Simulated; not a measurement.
Results of a calculation; reference values are marked as such.
Species: Po V. Configuration: [Hg]. Level of theory: Dirac Kohn-Sham, LDA (Slater exchange, Perdew-Wang correlation), spin-unpolarised, spherical densities, point nucleus (a radial shooting solver on a logarithmic mesh with Libxc functionals).

Normalised radial functions P(r) = r R(r) (large component), r in bohr:

r           4f7/2
0.0007986  0.0000
0.00124    0.0000
0.001925   0.0000
0.00299    0.0000
0.004605   0.0000
0.00715    0.0001
0.0111     0.0003
0.0171     0.0013
0.02655    0.0062
0.04123    0.0270
0.06402    0.1024
0.09861    0.3167
0.1531     0.7770
0.2377     1.3606
0.3662     1.5598
0.5686     1.0950
0.8828     0.4233
1.371      0.0758
2.111      0.0050
3.278      0.0001
5.09       0.0000

4f7/2: eigenvalue -211.36 eV, 0 radial nodes, <r> = 0.432 bohr, 90 % of the charge inside 0.682 bohr.

Timing: the calculation behind this took 0.13 s of wall time on one thread (processor not recorded).
